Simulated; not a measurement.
Relaxation of CH6ClNZn (10 atoms, charge 0, multiplicity 1), to a largest force component of 0.03 eV/Å in at most 50 steps.

Computed with UKS PBE-D4/def2-SVP.

```xyz
10
Properties=species:S:1:pos:R:3
Zn 0.627 -1.017 -0.201
Cl -0.424 -1.826 -1.976
C 1.706 -0.536 1.333
H -1.773 0.392 -1.552
N -1.702 1.111 -0.823
H 2.031 -1.438 1.887
H 1.118 0.113 2.013
H 2.606 0.023 1.006
H -2.628 1.171 -0.380
H -1.561 2.007 -1.307
```

Problem. Where does it end, and by what steps?

Solution. It converged. After 7 steps the energy has fallen by 0.510 eV; H9 moved furthest, 0.69 Å. Joined: Zn1–N5.

| step | energy less start (eV) | largest force component (eV/Å) | accepted |
| --- | --- | --- | --- |
| 0 | 0.0000 | 0.619 | yes |
| 1 | -0.1684 | 0.404 | yes |
| 2 | -0.3402 | 0.489 | yes |
| 3 | -0.4686 | 0.669 | yes |
| 4 | -0.4983 | 0.254 | yes |
| 5 | -0.5062 | 0.149 | yes |
| 6 | -0.5072 | 0.124 | yes |
| 7 | -0.5104 | 0.027 | yes |

```xyz
10
Properties=species:S:1:pos:R:3
Zn 0.222 -0.684 -0.316
Cl -0.462 -1.890 -2.027
C 1.424 -0.364 1.195
H -1.755 0.356 -1.574
N -1.337 0.803 -0.740
H 1.771 -1.317 1.644
H 0.931 0.229 1.994
H 2.327 0.197 0.873
H -2.084 0.917 -0.042
H -1.038 1.750 -1.008
```

Whether the end is a true minimum wasn't checked by a vibrational analysis.

Time of the run: 28 s on 4 threads of Arm Neoverse N1, on a shared host, peak memory 0.2 GiB.
